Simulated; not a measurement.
All-electron atom: Md2+ in [Rn] 5f13. All-electron calculation, scalar-relativistic Kohn-Sham, PBE, spin-polarised, spherical densities, finite nucleus; open shells are filled with parallel spins first (spin-orbit coupling, left out, can overturn this in heavy ions); Fermi nuclear charge, rms radius 5.89 fm (estimated from 0.836 A^(1/3) + 0.57 fm). Program: a radial shooting solver on a logarithmic mesh with Libxc functionals.

Normalised radial functions P(r) = r R(r), r in bohr:

| r | 6s up | 6s down | 6p down |
|---|---|---|---|
| 0.0004954 | 0.0612 | 0.0611 | 0.0011 |
| 0.0006661 | 0.0735 | 0.0733 | 0.0017 |
| 0.0008884 | 0.0869 | 0.0867 | 0.0026 |
| 0.001194 | 0.1020 | 0.1018 | 0.0042 |
| 0.001606 | 0.1178 | 0.1175 | 0.0066 |
| 0.002142 | 0.1325 | 0.1323 | 0.0103 |
| 0.00288 | 0.1449 | 0.1446 | 0.0161 |
| 0.003841 | 0.1510 | 0.1507 | 0.0247 |
| 0.005164 | 0.1464 | 0.1461 | 0.0379 |
| 0.006943 | 0.1244 | 0.1242 | 0.0569 |
| 0.00926 | 0.0806 | 0.0804 | 0.0821 |
| 0.01245 | 0.0092 | 0.0091 | 0.1143 |
| 0.01674 | -0.0833 | -0.0832 | 0.1484 |
| 0.02232 | -0.1725 | -0.1721 | 0.1726 |
| 0.03001 | -0.2207 | -0.2202 | 0.1679 |
| 0.04035 | -0.1710 | -0.1707 | 0.1082 |
| 0.05382 | -0.0052 | -0.0052 | -0.0131 |
| 0.07236 | 0.2171 | 0.2166 | -0.1656 |
| 0.09651 | 0.3061 | 0.3055 | -0.2395 |
| 0.1298 | 0.0975 | 0.0972 | -0.1213 |
| 0.1745 | -0.2946 | -0.2940 | 0.1633 |
| 0.2327 | -0.4014 | -0.4005 | 0.3327 |
| 0.3128 | 0.0510 | 0.0510 | 0.1131 |
| 0.4206 | 0.5735 | 0.5722 | -0.3423 |
| 0.561 | 0.3845 | 0.3833 | -0.4585 |
| 0.7542 | -0.4544 | -0.4539 | 0.0211 |
| 1.014 | -1.0551 | -1.0535 | 0.6694 |
| 1.352 | -0.9695 | -0.9695 | 0.9381 |
| 1.818 | -0.5246 | -0.5264 | 0.7644 |
| 2.425 | -0.1788 | -0.1804 | 0.4201 |
| 3.261 | -0.0339 | -0.0345 | 0.1496 |
| 4.384 | -0.0032 | -0.0032 | 0.0316 |

6s up: eigenvalue -76.963 eV, 5 radial nodes at r = 0.0129, 0.0542, 0.140, 0.305, 0.650 bohr, <r> = 1.23 bohr, 90 % of the charge inside 1.75 bohr. 6s down: eigenvalue -76.446 eV, 5 radial nodes at r = 0.0129, 0.0542, 0.140, 0.305, 0.650 bohr, <r> = 1.23 bohr, 90 % of the charge inside 1.75 bohr. 6p down: eigenvalue -40.030 eV, 4 radial nodes at r = 0.0524, 0.149, 0.337, 0.747 bohr, <r> = 1.58 bohr, 90 % of the charge inside 2.29 bohr.

Time and hardware: the run behind this took 0.24 s (wall time) on one thread (processor not recorded).
